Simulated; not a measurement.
# Molecular dynamics of H4NSn, charge -1

input.yaml

```yaml
crystal:
  periodic: [false, false, false]
  atoms:
    - { symbol: "N", position_ang: [-0.080176, -1.584056, 0.486005] }
    - { symbol: Sn, position_ang: [-0.109788, 0.259147, -0.151943] }
    - { symbol: H, position_ang: [0.783696, -1.749489, 0.996432] }
    - { symbol: H, position_ang: [-1.408293, 0.573724, -1.268134] }
    - { symbol: H, position_ang: [1.182395, 1.01314, -1.191493] }
    - { symbol: H, position_ang: [-0.043428, 1.565985, 0.840253] }
total_charge: -1
basis:
  gaussian: { orbitals: def2-SVP }
hamiltonian:
  xc: { name: BHLYP }
  dispersion: d4
md:
  timestep: 0.5
  n_steps: 150
  ensemble: nve
  temperature: 300.0
  initial_velocities: maxwell_boltzmann
  seed: 703620
  masses: [{ species: H, mass: 2.014 }]
scf:
  lower_state_search: "off"
```

Command:

```bash
$ dft run input.yaml --threads 1 --pin off --max-ram 2048MiB --backend cpu --events-out ev --progress --plain --runs-dir out
```

It goes on from the last frame of an earlier run, with new velocities.

Output, in part (step lines, the closing report, with atoms numbered from 0):

```
md step     0: t =     0.00 fs  T =   300.0 K  F+E_penalty+E_count = -7380.32770215 eV  E_kin = 0.155112 eV  conserved = -7380.17259015 eV  (14 SCF iters)
md step     1: t =     0.50 fs  T =   319.2 K  F+E_penalty+E_count = -7380.33770826 eV  E_kin = 0.165055 eV  conserved = -7380.17265333 eV  (23 SCF iters)
md step     2: t =     1.00 fs  T =   342.5 K  F+E_penalty+E_count = -7380.34981662 eV  E_kin = 0.177095 eV  conserved = -7380.17272125 eV  (22 SCF iters)
md step     3: t =     1.50 fs  T =   367.7 K  F+E_penalty+E_count = -7380.36292373 eV  E_kin = 0.190136 eV  conserved = -7380.17278823 eV  (22 SCF iters)
md step     4: t =     2.00 fs  T =   392.8 K  F+E_penalty+E_count = -7380.37592289 eV  E_kin = 0.203073 eV  conserved = -7380.17285038 eV  (22 SCF iters)
md step     5: t =     2.50 fs  T =   415.6 K  F+E_penalty+E_count = -7380.38777133 eV  E_kin = 0.214867 eV  conserved = -7380.17290415 eV  (22 SCF iters)
md step     6: t =     3.00 fs  T =   434.4 K  F+E_penalty+E_count = -7380.39754597 eV  E_kin = 0.224599 eV  conserved = -7380.17294686 eV  (22 SCF iters)
md step     7: t =     3.50 fs  T =   447.8 K  F+E_penalty+E_count = -7380.40448923 eV  E_kin = 0.231513 eV  conserved = -7380.17297602 eV  (22 SCF iters)
[... lines left out ...]
Total energy: -7380.29590671 eV, -271.2208720273 hartree
Atom 0 at    -0.089950    -1.638740     0.474011 Å, force     0.515132     0.567693     0.214955 eV/Å
Atom 1 at    -0.106427     0.264144    -0.152493 Å, force     0.228641     0.316394     0.366529 eV/Å
Atom 2 at     0.767574    -1.693578     1.062178 Å, force    -0.515119    -0.021302    -0.302239 eV/Å
Atom 3 at    -1.374749     0.520448    -1.322506 Å, force    -0.484854     0.037014     0.376501 eV/Å
Atom 4 at     1.024430     0.914085    -1.343282 Å, force     0.496519    -0.007287     0.150555 eV/Å
Atom 5 at    -0.033004     1.748194     1.096492 Å, force    -0.240318    -0.892512    -0.806301 eV/Å
Dipole moment:     0.130371     0.461095    -0.053672 e Å
```

The steps, from the saved trajectory:

| time (fs) | T (K) | potential energy less start (eV) | conserved less start (meV/atom) |
| --- | --- | --- | --- |
| 0.0 | 300 | 0.000 | 0.00 |
| 2.5 | 416 | -0.060 | -0.05 |
| 5.0 | 447 | -0.076 | -0.06 |
| 7.5 | 327 | -0.014 | -0.03 |
| 10.0 | 191 | 0.056 | 0.00 |
| 12.5 | 142 | 0.082 | 0.00 |
| 15.0 | 198 | 0.053 | 0.01 |
| 17.5 | 369 | -0.036 | -0.02 |
| 20.0 | 561 | -0.135 | -0.05 |
| 22.5 | 631 | -0.172 | -0.07 |
| 25.0 | 511 | -0.109 | -0.05 |
| 27.5 | 350 | -0.026 | 0.02 |
| 30.0 | 387 | -0.045 | -0.02 |
| 32.5 | 480 | -0.093 | -0.07 |
| 35.0 | 414 | -0.059 | -0.04 |
| 37.5 | 258 | 0.021 | -0.02 |
| 40.0 | 123 | 0.092 | 0.00 |
| 42.5 | 88 | 0.110 | 0.01 |
| 45.0 | 185 | 0.060 | -0.01 |
| 47.5 | 357 | -0.029 | -0.02 |
| 50.0 | 545 | -0.127 | -0.05 |
| 52.5 | 616 | -0.164 | -0.07 |
| 55.0 | 493 | -0.100 | -0.04 |
| 57.5 | 350 | -0.026 | 0.01 |
| 60.0 | 373 | -0.038 | -0.02 |
| 62.5 | 462 | -0.084 | -0.06 |
| 65.0 | 431 | -0.068 | -0.05 |
| 67.5 | 288 | 0.006 | -0.01 |
| 70.0 | 173 | 0.066 | 0.00 |
| 72.5 | 151 | 0.077 | 0.00 |
| 75.0 | 238 | 0.032 | 0.00 |

The run went to its last step. The conserved energy stayed within 0.075 meV per atom of its start (net change 0.0017 meV per atom), so the integration is sound. A run of 0.075 ps of so small a system gives no equilibrium averages. Limits of this set-up: an anion without diffuse functions, the dipole of an ion depends on the origin.

The same pairs are bonded in the first frame and the last. Pairs count as bonded within 1.25 times the sum of covalent radii (0.12 Å more for H–H).

Last frame:

```xyz
6
Properties=species:S:1:pos:R:3
N -0.090 -1.639 0.474
Sn -0.106 0.264 -0.152
H 0.768 -1.694 1.062
H -1.375 0.520 -1.323
H 1.024 0.914 -1.343
H -0.033 1.748 1.097
```

Run time: 3.5 min on 1 thread of Arm Neoverse V2, on a shared host, peak memory 0.22 GiB.
